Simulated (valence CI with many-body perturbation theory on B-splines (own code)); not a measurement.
## Rn⁸¹⁺: electric-dipole lines

Calculated by valence CI with perturbative core correlation (CI+MBPT): three valence electrons over a frozen Dirac-Fock core [He], a basis of 11 s, 11 p, 9 d, 7 f, 5 g, 2 h, 1 i functions for each j, with the one-electron correlation potential Σ1, the two-electron term Σ2, the three-electron term Σ3, Breit, model QED; selected CI, second order for the rest (own B-spline code, finite nucleus).

No measured spectrum was set against this ion. As an estimate, large intervals hold to a few tenths of a per cent, small ones and those within an open d or f shell to about a per cent.

Lines 101 to 150 of 295 in falling wavelength, among levels below 20200 eV, chosen from the strongest by gf and those to the six lowest levels. Wavelengths and rates use the calculated energies. Electric multipoles are in the length gauge, E1 and E2 with the static RPA response of the core. Weak lines are less certain than strong ones. Lines between different terms over intervals too small for the method are left out, as are lines whose strength nearly cancels. The highest levels of a list are the least certain.

Levels are named by their leading jj configuration (3d3/2^4 stands for four electrons in 3d with j = 3/2), which in mixed levels can hold well under half, so a name can repeat and another be missing. Letters in brackets count levels of one name in rising energy.

```
λ vac (Å)                          Upper                       Lower   A (s⁻¹)  log gf  Branch %
    3.735     (2s 2p3/2 3p1/2) J=3/2 [b]          (2s^2 3p1/2) J=1/2  5.49e+13   -0.34       8.5
    3.734  (2p1/2 2p3/2 3d5/2) J=3/2 [b]  (2s 2p1/2 3d5/2) J=5/2 [b]  2.93e+13   -0.61       0.9
    3.734     (2s 2p3/2 3d5/2) J=3/2 [b]          (2s^2 3d5/2) J=5/2  4.68e+13   -0.41       1.6
    3.733     (2s 2p3/2 3d5/2) J=5/2 [b]          (2s^2 3d5/2) J=5/2  4.55e+13   -0.24       1.2
    3.733  (2p1/2 2p3/2 3d5/2) J=7/2 [b]      (2s 2p1/2 3d5/2) J=7/2  2.07e+13   -0.46       0.4
    3.731  (2p1/2 2p3/2 3d3/2) J=5/2 [a]  (2s 2p1/2 3d3/2) J=3/2 [a]  1.80e+13   -0.65       4.1
    3.730  (2p1/2 2p3/2 3d3/2) J=3/2 [a]  (2s 2p1/2 3d3/2) J=3/2 [a]  3.20e+13   -0.57       2.9
    3.728  (2p1/2 2p3/2 3p1/2) J=3/2 [a]  (2s 2p1/2 3p1/2) J=1/2 [a]  2.36e+13   -0.71       1.5
    3.727  (2p1/2 2p3/2 3p3/2) J=5/2 [b]      (2s 2p1/2 3p3/2) J=5/2  2.23e+13   -0.56       1.6
    3.727     (2s 2p3/2 3p3/2) J=3/2 [b]          (2s^2 3p3/2) J=3/2  5.41e+13   -0.35      10.9
    3.725     (2s 2p3/2 3d3/2) J=1/2 [b]          (2s^2 3d3/2) J=3/2  5.77e+13   -0.62       1.6
    3.724        (2s 2p3/2 3s) J=3/2 [b]             (2s^2 3s) J=1/2  5.32e+13   -0.35      12.5
    3.724  (2p1/2 2p3/2 3d5/2) J=5/2 [a]  (2s 2p1/2 3d5/2) J=5/2 [a]  1.40e+13   -0.76       0.5
    3.721     (2s 2p3/2 3p3/2) J=1/2 [b]          (2s^2 3p3/2) J=3/2  5.33e+13   -0.66      67.0
    3.720     (2p1/2 2p3/2 3s) J=3/2 [a]     (2s 2p1/2 3s) J=1/2 [a]  3.31e+13   -0.56       9.1
    3.720  (2p1/2 2p3/2 3d3/2) J=1/2 [a]  (2s 2p1/2 3d3/2) J=3/2 [a]  3.99e+13   -0.78       6.1
    3.715         (2s 2p1/2 2p3/2) J=1/2          (2s^2 2p1/2) J=1/2  5.88e+13   -0.61      99.7
    3.714     (2s 2p1/2 2p3/2) J=3/2 [b]          (2s^2 2p1/2) J=1/2  5.53e+13   -0.34      99.9
    3.706          (2p1/2 2p3/2^2) J=3/2      (2s 2p1/2 2p3/2) J=5/2  4.57e+12   -1.42       5.4
    3.705          (2p1/2 2p3/2^2) J=1/2  (2s 2p1/2 2p3/2) J=3/2 [b]  5.95e+13   -0.61      66.8
    3.704          (2p1/2 2p3/2^2) J=1/2      (2s 2p1/2 2p3/2) J=1/2  2.87e+13   -0.93      32.2
    3.703          (2p1/2^2 2p3/2) J=3/2          (2s 2p1/2^2) J=1/2  4.15e+13   -0.47      99.6
    3.696             (2s 2p3/2^2) J=1/2          (2s^2 2p3/2) J=3/2  4.53e+13   -0.73      98.9
    3.695             (2s 2p3/2^2) J=3/2          (2s^2 2p3/2) J=3/2  8.62e+13   -0.15      99.1
    3.682          (2p1/2 2p3/2^2) J=5/2      (2s 2p1/2 2p3/2) J=5/2  4.00e+13   -0.31      48.8
    3.659          (2p1/2 2p3/2^2) J=3/2  (2s 2p1/2 2p3/2) J=3/2 [a]  4.27e+13   -0.46      50.3
    3.636          (2p1/2 2p3/2^2) J=5/2  (2s 2p1/2 2p3/2) J=3/2 [a]  8.88e+11   -1.98       1.1
    3.621                (2p3/2^3) J=3/2          (2s 2p3/2^2) J=5/2  2.32e+13   -0.74      18.2
    3.559          (2p1/2 2p3/2^2) J=1/2  (2s 2p1/2 2p3/2) J=3/2 [a]  7.53e+11   -2.54       0.8
    1.021        (2s 2p1/2 3s) J=1/2 [a]      (2s 2p1/2 2p3/2) J=1/2  2.38e+13   -2.13       4.1
    1.020             (2s^2 3p1/2) J=1/2  (2s 2p1/2 2p3/2) J=3/2 [a]  3.63e+12   -2.95      15.0
    1.018            (2s 2p1/2 3s) J=3/2      (2s 2p1/2 2p3/2) J=1/2  1.35e+13   -2.08       2.1
    1.015        (2s 2p1/2 3s) J=1/2 [b]      (2s 2p1/2 2p3/2) J=1/2  1.95e+14   -1.22      37.5
    1.015         (2p1/2 2p3/2 3s) J=5/2       (2p1/2 2p3/2^2) J=5/2  2.42e+14   -0.65      60.7
    1.014     (2p1/2 2p3/2 3s) J=3/2 [b]       (2p1/2 2p3/2^2) J=5/2  3.64e+14   -0.65      51.8
    1.011            (2s 2p1/2 3s) J=3/2      (2s 2p1/2 2p3/2) J=5/2  3.93e+14   -0.62      62.0
    1.010            (2s 2p3/2 3s) J=5/2          (2s 2p3/2^2) J=5/2  2.48e+14   -0.64      58.2
    1.010        (2s 2p1/2 3s) J=1/2 [a]  (2s 2p1/2 2p3/2) J=3/2 [a]  4.53e+14   -0.86      78.7
    1.009                (2s^2 3s) J=1/2          (2s^2 2p3/2) J=3/2  5.13e+14   -0.81      80.3
    1.007        (2s 2p3/2 3s) J=3/2 [a]          (2s 2p3/2^2) J=5/2  3.85e+14   -0.63      52.4
    1.007            (2s 2p1/2 3s) J=3/2  (2s 2p1/2 2p3/2) J=3/2 [a]  3.19e+13   -1.71       5.0
    1.004        (2s 2p1/2 3s) J=1/2 [b]  (2s 2p1/2 2p3/2) J=3/2 [a]  5.71e+12   -2.76       1.1
   0.9746     (2s 2p1/2 3p1/2) J=1/2 [b]          (2s^2 2p3/2) J=3/2  2.78e+12   -3.10       0.5
   0.9405     (2s 2p1/2 3d3/2) J=3/2 [a]      (2s 2p1/2 2p3/2) J=1/2  1.57e+13   -2.08       1.7
   0.9374          (2p1/2^2 3d3/2) J=3/2       (2p1/2^2 2p3/2) J=3/2  4.95e+14   -0.58      87.8
   0.9370  (2p1/2 2p3/2 3d3/2) J=5/2 [a]       (2p1/2 2p3/2^2) J=5/2  2.62e+14   -0.68      60.2
   0.9366     (2s 2p1/2 3d3/2) J=3/2 [b]      (2s 2p1/2 2p3/2) J=1/2  6.59e+13   -1.46       1.6
   0.9363         (2s 2p1/2 3d3/2) J=1/2      (2s 2p1/2 2p3/2) J=1/2  2.62e+14   -1.16       6.2
   0.9341  (2p1/2 2p3/2 3d3/2) J=3/2 [b]       (2p1/2 2p3/2^2) J=5/2  4.17e+14   -0.66      10.3
   0.9339     (2s 2p1/2 3d3/2) J=3/2 [a]      (2s 2p1/2 2p3/2) J=5/2  1.19e+13   -2.21       1.3
```

Task: How does gf follow from A for the line at 0.9366 Å?

Result: gf = 1.4992 × (2J+1)_upper × A / σ², with σ = 106767705 cm⁻¹ and 2J+1 = 4: gf = 0.0347.

Cost: the run behind this took 1.9 min of wall time on one thread of Arm Neoverse V1. The host was shared with other jobs.
